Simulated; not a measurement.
Consider the ligand exchange at a Ga–N bond: `[NH2][GaH2]` + `[CH3][Al]([OH])[SeH]` → `[CH3][Al]([OH])[Se][GaH2]` + NH₃.

Gas-phase electronic energies from the program, PBE0-D4/def2-TZVP geometries. CCSD(T)/CBS is the MP2 limit (def2-TZVPP, def2-QZVPP) plus CCSD(T) − MP2 in def2-TZVPP, frozen cores. This one scheme is used for every species. DFT in def2-TZVPP. B3LYP here is the variant with VWN-RPA as its local correlation; programs differ in this. HSE06 is defined as in plane-wave codes. For Ga, Se outer-core shells are correlated without core-valence functions, which leaves a few kJ/mol of doubt a bond. Scalar relativity is left out up to krypton. One conformer a species, not always the lowest. Close contacts that the SMILES don't draw, and that count in the energies: Ga···O 2.10 Å in `[CH3][Al]([OH])[Se][GaH2]`.

Task: Is it downhill or uphill in electronic energy at CCSD(T)/CBS, and by how much? (Best estimate.)

Result: The calculation gave: Downhill: ΔE = -99.7 kJ/mol.

Task: What do these levels give: BLYP-D4, PBE0-D4, B3LYP-D4, HSE06-D4, PBE, revPBE, r2SCANh, LC-ωPBE, MP2/def2-SVP, CCSD/def2-SVP, MP2/def2-QZVPP, MP2/CBS(def2)? (Estimate.)

Result: The calculation gave: BLYP-D4 -83.9, PBE0-D4 -106.0, B3LYP-D4 -92.7, HSE06-D4 -106.0, PBE -91.0, revPBE -84.7, r2SCANh -103.2, LC-ωPBE -93.9, MP2/def2-SVP -106.1, CCSD/def2-SVP -100.5, MP2/def2-QZVPP -103.0, MP2/CBS(def2) -103.2 kJ/mol.

Largest T1 diagnostic among the species: 0.014.

From r2SCAN to r2SCAN0 (25 % exact exchange), in def2-TZVPP and without D4, ΔE moves by −6.1 kJ/mol. In def2-TZVPP, CCSD(T) changes the Hartree–Fock value by −7.5 kJ/mol (the triples alone add −2.5 kJ/mol) and MP2 changes it by −11.1 kJ/mol. The D4 term adds −9.7 kJ/mol with B3LYP and −5.3 kJ/mol with PBE0; it sums over pairs of atoms, weighted by their polarisabilities, and B3LYP, whose exchange is more repulsive, gets the larger term.

Wall times of runs on species here (4 to 11 atoms): BLYP-D4/def2-TZVPP single point (4 runs), 0.35 to 7 s each on 2 to 4 threads, plus one NVIDIA H100 GPU for one of the runs; PBE0-D4/def2-TZVP vibrational analysis (4 runs), 7.5 s to 3.2 min each on 2 to 4 threads, plus one NVIDIA H100 GPU for one of the runs. They ran on AMD EPYC 7R13 or AMD EPYC 9R45 (where recorded). Some hosts and some GPUs were shared with other jobs. The program was a development build.
